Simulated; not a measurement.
The numbers below are computed, except where a source is named.
Np XIII, configuration [Hg] 6d1 (not the ground configuration). Code: a radial shooting solver on a logarithmic mesh with Libxc functionals. Model: scalar-relativistic Kohn-Sham, r2SCAN, spin-unpolarised, spherical densities, finite nucleus; meta-GGA in the generalised Kohn-Sham scheme; Fermi nuclear charge, rms radius 5.7436 fm.

X-ray form factor f0, the Fourier transform of the density (f0(0) = 81):

sin(theta)/lambda (1/angstrom),f0 (electrons)
0.05,80.565
0.1,79.301
0.15,77.322
0.2,74.792
0.25,71.886
0.3,68.769
0.4,62.404
0.5,56.381
0.6,50.990
0.8,42.286
1,35.835
1.25,29.658
1.5,24.712
2,17.888

The run behind this took 0.13 s of wall time on one thread (processor not recorded).
